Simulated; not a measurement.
Method: frozen-core CCSD(T)/def2-TZVPP // CAM-B3LYP-D3(BJ)/def2-TZVP. The geometry is that of the parent before the electron was removed.

Input:
```yaml
crystal:
  periodic: [false, false, false]
  atoms:
    - { symbol: Ge, position_ang: [0.747045, 0.01498, -0.121558] }
    - { symbol: Ge, position_ang: [-1.443287, -0.241912, -1.001435] }
    - { symbol: H, position_ang: [1.804948, -1.097037, -0.225412] }
    - { symbol: H, position_ang: [1.239492, 1.035675, 0.917417] }
    - { symbol: H, position_ang: [-1.819813, 1.074802, -0.202875] }
    - { symbol: H, position_ang: [-0.528386, -0.786507, 0.633861] }
basis:
  gaussian: { orbitals: def2-TZVPP }
correlation:
  method: ccsd_t
total_charge: 1
magnetization:
  spin_polarized: true
  initial_magnetization: 1
```

Output:

```
WARN dft: RAYON_NUM_THREADS=2 ignored (pool sized by the plan → 2); use --threads N
Functional definition: HF
942 factors; integrals over basis functions are off by at most 1.0e-3 eV
mean field evaluation 1: about -112999.6636 eV, gradient 1.1e1 eV
mean field evaluation 2: about -112999.6669 eV, gradient 1.1e1 eV
mean field evaluation 4: about -113000.9889 eV, gradient 2.4e0 eV
mean field evaluation 8: about -113001.0701 eV, gradient 2.9e-1 eV
mean field evaluation 16: about -112999.6634 eV, gradient 1.1e1 eV
mean field evaluation 32: about -113001.0873 eV, gradient 2.4e-3 eV
mean field evaluation 64: about -112999.8572 eV, gradient 2.3e-1 eV
mean field -113001.08729631 eV, -4152.7133632515 hartree, gradient 2.2e-6 eV, S^2 0.818590; 5 other end points of the search recorded, 0 dependent functions left out
determinant -113001.08729631 eV, -4152.7133632515 hartree, with singles and doubles -113014.71717683 eV, -4153.2142521220 hartree
determinant -112999.85813085 eV, -4152.6681922539 hartree, with singles and doubles -113013.65968791 eV, -4153.1753901209 hartree
18 core orbitals not correlated
reference -113001.08729631 eV, -4152.7133632515 hartree; 16, 15 occupied and 118, 119 virtual orbitals, 942 factors
second order -12.85278735 eV of doubles, -0.00000000 eV of singles
cycle   1  -13.48771041 eV  change   -7.4e-1 eV  update   2.6e-2
cycle   2  -13.51501066 eV  change   -2.7e-2 eV  update   6.8e-3
cycle   3  -13.51846544 eV  change   -3.5e-3 eV  update   3.4e-3
cycle   4  -13.52178630 eV  change   -3.3e-3 eV  update   2.2e-3
cycle   5  -13.52251904 eV  change   -7.3e-4 eV  update   1.6e-3
cycle   6  -13.52347031 eV  change   -9.5e-4 eV  update   1.1e-3
cycle   7  -13.52339487 eV  change    7.5e-5 eV  update   7.2e-4
cycle   8  -13.52295922 eV  change    4.4e-4 eV  update   4.5e-4
cycle   9  -13.52302536 eV  change   -6.6e-5 eV  update   1.9e-4
cycle  10  -13.52300990 eV  change    1.5e-5 eV  update   7.9e-5
cycle  11  -13.52305909 eV  change   -4.9e-5 eV  update   3.5e-5
cycle  12  -13.52306466 eV  change   -5.6e-6 eV  update   1.7e-5
perturbative correction -0.51060101 eV, -0.0187642409 hartree
Total energy: -113015.12096198 eV, -4153.2290909524 hartree
```

Cost: about 10 core-minutes (a rough figure).
